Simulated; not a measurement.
Eu I, 63 electrons, occupied as [Xe] 4f7 6s2. All-electron calculation, scalar-relativistic Kohn-Sham, Wu-Cohen GGA, spin-polarised, spherical densities, point nucleus; open shells are filled with parallel spins first (spin-orbit coupling, left out, can overturn this in heavy ions). Program: a radial shooting solver on a logarithmic mesh with Libxc functionals.

Unscreened Slater integrals over Kohn-Sham orbitals (cm^-1). They are taken over the spin-up orbitals.

\begin{tabular}{lr}
integral & value \\ \hline
F0(6s,6s) & 47344 \\
F0(6s,4f) & 61701 \\
G3(6s,4f) & 2233.1 \\
F0(6s,5p) & 59507 \\
G1(6s,5p) & 4064.2 \\
F0(6s,5s) & 60324 \\
G0(6s,5s) & 2111.7 \\
F0(4f,4f) & 218670 \\
F2(4f,4f) & 100550 \\
F4(4f,4f) & 62463 \\
F6(4f,4f) & 44766 \\
F0(4f,5p) & 144590 \\
F2(4f,5p) & 51465 \\
G2(4f,5p) & 29337 \\
G4(4f,5p) & 22039 \\
F0(4f,5s) & 163250 \\
G3(4f,5s) & 33398 \\
F0(5p,5p) & 122290 \\
F2(5p,5p) & 65560 \\
F0(5p,5s) & 131520 \\
G1(5p,5s) & 87395 \\
F0(5s,5s) & 143740 \\
\end{tabular}

Derived for the open shells (J is the average intra-shell exchange parameter used in DFT+U). 4f: F4/F2 = 0.621, F6/F2 = 0.445, J = (286 F2 + 195 F4 + 250 F6)/6435 = 8101 cm^-1.

The run behind this took 0.27 s of wall time on one thread (processor not recorded).
